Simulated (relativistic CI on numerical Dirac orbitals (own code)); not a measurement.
Method of calculation: Dirac-Coulomb-Breit CI, KLI orbitals optimised for each configuration, a model potential for QED, unscaled Slater integrals (own radial code, finite nucleus).

CI space (outside the closed core [Ne]): 3s2.3p6.3d7, 3s2.3p5.3d8, 3s2.3p4.3d9, 3s.3p6.3d8, 3p6.3d9, 3s.3p5.3d9, 3s2.3p6.3d6.4s, 3s2.3p6.3d6.4p, 3s2.3p4.3d8.4s, 3s2.3p6.3d6.4d, 3s2.3p4.3d8.4p, 3s2.3p5.3d7.4s, 3s2.3p6.3d6.4f, 3s2.3p4.3d8.4d, 3s.3p5.3d8.4s, 3s2.3p5.3d7.4p, 3s.3p5.3d8.4p, 3s2.3p6.3d5.4s2, 3s2.3p5.3d7.4d, 3s.3p5.3d8.4d, 3s.3p6.3d7.4s, 3s2.3p6.3d5.4s.4p, 3s2.3p5.3d7.4f, 3p6.3d8.4s, 3s2.3p6.3d6.5s, 3s2.3p6.3d5.4p2, 3s.3p6.3d7.4p, 3p6.3d8.4p, 3s2.3p6.3d6.5p, 3s2.3p5.3d6.4s2, 3s2.3p6.3d6.5d, 3p6.3d8.4d, 3s2.3p6.3d6.5f, 3s.3p6.3d6.4s2, 3s2.3p5.3d7.5s, 3s2.3p6.3d6.6s. Levels of other configurations are missing.

At this charge energies of transitions that change n are usually good to better than 1 %, and those within a shell (Δn = 0) to a few per cent.

Outline of the computed level scheme of At LXI. Lowest level of each configuration: 3s2.3p6.3d7 4F_9/2 at 0.000 eV; 3s2.3p5.3d8 4G°_11/2 at 544.593 eV.

Some strong electric-dipole decays among the lowest 45 levels: 3s2.3p5.3d8 4D°_7/2 → 3s2.3p6.3d7 4F_9/2 (3.5e+12 s⁻¹); 3s2.3p5.3d8 2G°_7/2 → 3s2.3p6.3d7 4F_9/2 (2.9e+12 s⁻¹); 3s2.3p5.3d8 4S°_3/2 → 3s2.3p6.3d7 4P_5/2 (2.9e+12 s⁻¹); 3s2.3p5.3d8 2G°_9/2 → 3s2.3p6.3d7 2H_11/2 (2.7e+12 s⁻¹); 3s2.3p5.3d8 2P°_3/2 → 3s2.3p6.3d7 2D_5/2 (2.5e+12 s⁻¹); 3s2.3p5.3d8 2P°_1/2 → 3s2.3p6.3d7 2P_3/2 (2.2e+12 s⁻¹); 3s2.3p5.3d8 4D°_5/2 → 3s2.3p6.3d7 4F_7/2 (1.8e+12 s⁻¹); 3s2.3p5.3d8 2G°_7/2 → 3s2.3p6.3d7 2H_9/2 (1.8e+12 s⁻¹).

LS names give the leading component of a level, which can be under half, so a name can repeat, a term be missing and a line seem to break the LS rules.

Time and hardware: the calculation behind this needed 12 s of wall time on one thread (processor not recorded).
